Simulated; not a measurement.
**Abstraction of H: GeH2(CH3)(CN) + SiH(SiH2)F2 → GeH(CH3)(CN) + SiH(SiH3)F2**

Species: GeH2(CH3)(CN), singlet; SiH(SiH2)F2, doublet; GeH(CH3)(CN), doublet; SiH(SiH3)F2, singlet. A radical takes H: the energy is the difference in strength between the Ge–H bond broken and the Si–H bond made.

Shapes, held fixed at every level: PBE0-D4/def2-TZVP. Flexible molecules stand in one conformer, not always the lowest. Programs: an electronic-structure code. The zero-point and thermal change to 298 K, harmonic and unscaled (PBE0-D4/def2-TZVP), is +0.6 kJ/mol.

```
              level                    kind  ΔH(298 K) (kJ/mol)  less CCSD(T)/def2-TZVPP
      HF/def2-TZVPP            Hartree–Fock               -13.6                     -5.6
   SPW92/def2-TZVPP                     LDA               -11.2                     -3.2
  PBE-D4/def2-TZVPP                     GGA               -13.3                     -5.3
BHLYP-D4/def2-TZVPP           global hybrid               -14.5                     -6.5
 wB97X-V/def2-TZVPP  range-separated hybrid               -13.2                     -5.2
  B2PLYP/def2-TZVPP           double hybrid               -14.0                     -6.0
   CCSD(T)/def2-SVP   coupled cluster or CI                -8.1                     -0.1
 CCSD(T)/def2-TZVPP   coupled cluster or CI                -8.0                      0.0
```

The highest level, CCSD(T)/def2-TZVPP, gives ΔH(298 K) = -8.0 kJ/mol; the levels span -14.5 to -8.0. The column of differences is taken from that level and isn't an error. No measured value is set beside it here. Spin contamination: GeH(CH3)(CN) (⟨S²⟩ up to 0.79). Open shells run unrestricted. Relativity is left out for Ge. Outer-core shells of Ge are correlated, in sets that cover them unevenly.

Timing: 32 timed runs behind this (inputs of 7 to 9 atoms) took 1.3 s to 4.5 min of wall time each (median 6.3 s), on 2 to 4 threads of AMD EPYC 7B13 or AMD EPYC 7R13 (where recorded), plus one NVIDIA H100 GPU for one of the runs. Among them: PBE-D4/def2-TZVPP single point (4 runs), 2.4 to 6.5 s each on 2 to 4 threads; PBE0-D4/def2-TZVP vibrational analysis (4 runs), 77 s to 4.5 min each on 2 to 4 threads. The times give a sense of scale, and aren't a controlled comparison. Some hosts and some GPUs were shared with other jobs. The program was a development build.
